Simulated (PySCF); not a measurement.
C3H8BFO.

```xyz
14

C      2.4509     0.2521     0.1291
O      1.2414    -0.4199     0.3548
B      0.0193     0.0321    -0.0151
C     -0.2394     1.3926    -0.7616
C     -1.1608    -0.9532     0.3745
F     -2.4061    -0.4843     0.0053
H      2.3137     1.2006    -0.4132
H      3.1234    -0.3942    -0.4562
H      2.9371     0.4653     1.0940
H      0.2755     1.4196    -1.7373
H     -1.3132     1.5414    -0.9371
H      0.1398     2.2525    -0.1837
H     -0.9971    -1.9415    -0.0965
H     -1.1564    -1.1350     1.4664
```

Geometry optimised at PBE0-D3(BJ)/def2-SVP. The geometry has at least one imaginary mode, so it is a saddle point at that level. This is a generated structure with no PubChem entry under its InChIKey; it may be hypothetical. The values are those of a single conformer.

Method: PySCF with PBE/pcSseg-1. Non-relativistic, no solvent.

Computed absolute GIAO shielding of each atom: isotropic value and principal components (ppm):
| atom | σ(iso) | σ11 | σ22 | σ33 | span |
|---|---|---|---|---|---|
| C1 | 123.3 | 94.4 | 99.4 | 176.1 | 81.7 |
| O2 | 155.2 | -67.1 | 177.3 | 355.4 | 422.5 |
| B3 | 40.5 | -8.5 | 43.3 | 86.7 | 95.2 |
| C4 | 184.0 | 168.2 | 182.8 | 201.1 | 32.9 |
| C5 | 97.4 | 58.4 | 72.0 | 161.8 | 103.4 |
| F6 | 451.8 | 425.9 | 461.3 | 468.2 | 42.2 |
| H7 | 27.1 | 23.2 | 27.2 | 31.0 | 7.8 |
| H8 | 27.4 | 23.9 | 25.3 | 32.9 | 9.1 |
| H9 | 27.4 | 23.9 | 25.3 | 33.0 | 9.1 |
| H10 | 31.0 | 26.9 | 29.1 | 37.0 | 10.1 |
| H11 | 29.9 | 25.7 | 28.9 | 35.0 | 9.3 |
| H12 | 31.0 | 26.9 | 29.2 | 37.0 | 10.0 |
| H13 | 26.8 | 22.7 | 26.6 | 31.1 | 8.4 |
| H14 | 26.8 | 22.6 | 26.6 | 31.1 | 8.4 |
